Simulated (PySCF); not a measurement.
A series of related molecules.

All values: PBE0/pcSseg-1 (PySCF) at GFN2-xTB geometries, gas phase, one conformer each.

Task: Rank by the highest IAO charge on any atom, highest value first.
A. `O[SiH2]/C(=C/CF)CCF`
B. `O[SiH2]/C(=C\C(F)F)CCF`
C. `CC/C=C(/CCF)[SiH2]O`

Result: A (+1.013 e), B (+0.998 e), C (+0.977 e).

Task: Rank by the highest Hirshfeld charge on any atom, highest value first.
A. `C(/C(O)=O)=C(/[SiH2]O)CCF`
B. `O[SiH2]/C(=C\O[SiH3])CCF`
C. `CC/C=C(/CCF)[SiH2]O`

Result: B (+0.402 e), C (+0.383 e), A (+0.361 e).

All values together:

```tsv
SMILES	change	formula	μ (D)	HOMO (eV)	LUMO (eV)	lowest IAO charge (e)	highest IAO charge (e)	lowest Hirshfeld charge (e)	highest Hirshfeld charge (e)
C=C(CCF)[SiH2]O	parent	C4H9FOSi	3.08	-7.84	-0.52	-0.794 (O)	+1.008 (Si)	-0.314 (O)	+0.384 (Si)
CO/C=C(/CCF)[SiH2]O	H on C replaced by OCH3	C5H11FO2Si	2.89	-6.66	0.04	-0.802 (O)	+1.018 (Si)	-0.319 (O)	+0.381 (Si)
O=C/C=C(\CCF)[SiH2]O	H on C replaced by CHO	C5H9FO2Si	3.74	-7.52	-2.34	-0.791 (O)	+1.021 (Si)	-0.308 (O)	+0.398 (Si)
CC#C/C=C(/CCF)[SiH2]O	H on C replaced by propynyl	C7H11FOSi	2.70	-6.70	-1.04	-0.797 (O)	+1.008 (Si)	-0.312 (O)	+0.375 (Si)
O=C(O)/C=C(/CCF)[SiH2]O	H on C replaced by COOH	C5H9FO3Si	3.99	-8.19	-1.93	-0.789 (O)	+1.004 (Si)	-0.314 (O)	+0.361 (Si)
CC(=O)/C=C(\CCF)[SiH2]O	H on C replaced by COCH3	C6H11FO2Si	1.69	-7.33	-2.06	-0.794 (O)	+1.020 (Si)	-0.310 (O)	+0.395 (Si)
CC/C=C(/CCF)[SiH2]O	H on C replaced by C2H5	C6H13FOSi	2.07	-7.10	-0.01	-0.797 (O)	+0.977 (Si)	-0.296 (O)	+0.383 (Si)
O[SiH2]/C(=C\O[SiH3])CCF	H on C replaced by OSiH3	C4H11FO2Si2	4.61	-6.97	-0.25	-0.798 (O)	+1.013 (Si)	-0.320 (O)	+0.402 (Si)
O[SiH2]/C(=C\C1CC1)CCF	H on C replaced by cPr	C7H13FOSi	3.09	-6.90	-0.48	-0.794 (O)	+0.992 (Si)	-0.315 (O)	+0.375 (Si)
O[SiH2]/C(=C\C(F)F)CCF	H on C replaced by CHF2	C5H9F3OSi	2.06	-8.04	-0.96	-0.795 (O)	+0.998 (Si)	-0.304 (O)	+0.376 (Si)
O[SiH2]/C(=C\F)CCF	H on C replaced by F	C4H8F2OSi	3.86	-7.60	-0.44	-0.793 (O)	+1.013 (Si)	-0.313 (O)	+0.382 (Si)
O[SiH2]/C(=C/CF)CCF	H on C replaced by CH2F	C5H10F2OSi	2.35	-7.56	-0.39	-0.786 (O)	+1.013 (Si)	-0.300 (O)	+0.389 (Si)
```

Conformers: `[CH2:1]=[C:2]([CH2:3][CH2:4][F:5])[SiH2:6][OH:7]` with C1–C2–C3–C4 100°, C2–C3–C4–F5 73°, C1–C2–Si6–O7 -107°, C2–Si6–O7–H -52°; `[CH3:1][O:2]/[CH:3]=[C:4](/[CH2:5][CH2:6][F:7])[SiH2:8][OH:9]` with C1–O2–C3–C4 -178°, C3–C4–C5–C6 -90°, C4–C5–C6–F7 66°, C3–C4–Si8–O9 17°, C4–Si8–O9–H -21°; `[O:1]=[CH:2]/[CH:3]=[C:4](\[CH2:5][CH2:6][F:7])[SiH2:8][OH:9]` with O1–C2–C3–C4 171°, C3–C4–C5–C6 -82°, C4–C5–C6–F7 -67°, C3–C4–Si8–O9 101°, C4–Si8–O9–H 41°; `[CH3:1][C:2]#[C:3]/[CH:4]=[C:5](/[CH2:6][CH2:7][F:8])[SiH2:9][OH:10]` with C4–C5–C6–C7 -96°, C5–C6–C7–F8 -71°, C4–C5–Si9–O10 180°, C5–Si9–O10–H -56°; `[O:1]=[C:2]([OH:3])/[CH:4]=[C:5](/[CH2:6][CH2:7][F:8])[SiH2:9][OH:10]` with O1–C2–O3–H 0°, O1–C2–C4–C5 -1°, C4–C5–C6–C7 -99°, C5–C6–C7–F8 -68°, C4–C5–Si9–O10 -60°; `[CH3:1][C:2](=[O:3])/[CH:4]=[C:5](\[CH2:6][CH2:7][F:8])[SiH2:9][OH:10]` with C1–C2–C4–C5 -167°, C4–C5–C6–C7 -83°, C5–C6–C7–F8 -66°, C4–C5–Si9–O10 108°, C5–Si9–O10–H 35°; `[CH3:1][CH2:2]/[CH:3]=[C:4](/[CH2:5][CH2:6][F:7])[SiH2:8][OH:9]` with C1–C2–C3–C4 -122°, C3–C4–C5–C6 101°, C4–C5–C6–F7 -66°, C3–C4–Si8–O9 176°, C4–Si8–O9–H -178°; `[OH:1][SiH2:2]/[C:3](=[CH:4]\[O:5][SiH3:6])[CH2:7][CH2:8][F:9]` with H–O1–Si2–C3 -40°, O1–Si2–C3–C4 34°, C3–C4–O5–Si6 173°, Si2–C3–C7–C8 -67°, C3–C7–C8–F9 69°; `[OH:1][SiH2:2]/[C:3](=[CH:4]\[CH:5]1[CH2:6][CH2:7]1)[CH2:8][CH2:9][F:10]` with H–O1–Si2–C3 -55°, O1–Si2–C3–C4 -81°, C3–C4–C5–C6 151°, Si2–C3–C8–C9 -85°, C3–C8–C9–F10 63°; `[OH:1][SiH2:2]/[C:3](=[CH:4]\[CH:5]([F:6])[F:7])[CH2:8][CH2:9][F:10]` with H–O1–Si2–C3 -80°, O1–Si2–C3–C4 22°, C3–C4–C5–F6 175°, Si2–C3–C8–C9 -60°, C3–C8–C9–F10 74°; `[OH:1][SiH2:2]/[C:3](=[CH:4]\[F:5])[CH2:6][CH2:7][F:8]` with H–O1–Si2–C3 52°, O1–Si2–C3–C4 111°, Si2–C3–C6–C7 79°, C3–C6–C7–F8 -73°; `[OH:1][SiH2:2]/[C:3](=[CH:4]/[CH2:5][F:6])[CH2:7][CH2:8][F:9]` with H–O1–Si2–C3 56°, O1–Si2–C3–C4 -4°, C3–C4–C5–F6 -173°, Si2–C3–C7–C8 85°, C3–C7–C8–F9 65°.

Task: Give the shifts from the parent, `C=C(CCF)[SiH2]O`.

Result: 
| SMILES | change in μ (D) | change in HOMO (eV) | change in LUMO (eV) |
| --- | --- | --- | --- |
| CO/C=C(/CCF)[SiH2]O | -0.19 | +1.18 | +0.56 |
| O=C/C=C(\CCF)[SiH2]O | +0.66 | +0.32 | -1.82 |
| CC#C/C=C(/CCF)[SiH2]O | -0.38 | +1.14 | -0.52 |
| O=C(O)/C=C(/CCF)[SiH2]O | +0.91 | -0.35 | -1.41 |
| CC(=O)/C=C(\CCF)[SiH2]O | -1.39 | +0.51 | -1.54 |
| CC/C=C(/CCF)[SiH2]O | -1.01 | +0.74 | +0.51 |
| O[SiH2]/C(=C\O[SiH3])CCF | +1.53 | +0.87 | +0.27 |
| O[SiH2]/C(=C\C1CC1)CCF | +0.01 | +0.94 | +0.04 |
| O[SiH2]/C(=C\C(F)F)CCF | -1.02 | -0.20 | -0.44 |
| O[SiH2]/C(=C\F)CCF | +0.78 | +0.24 | +0.08 |
| O[SiH2]/C(=C/CF)CCF | -0.73 | +0.28 | +0.13 |

Timing: 12 timed runs behind this (PBE0/pcSseg-1 NMR shielding; inputs of 16 to 23 atoms) took 28 to 61 s of wall time each (median 44 s), on one thread of Arm Neoverse V1. The hosts were shared with other jobs.
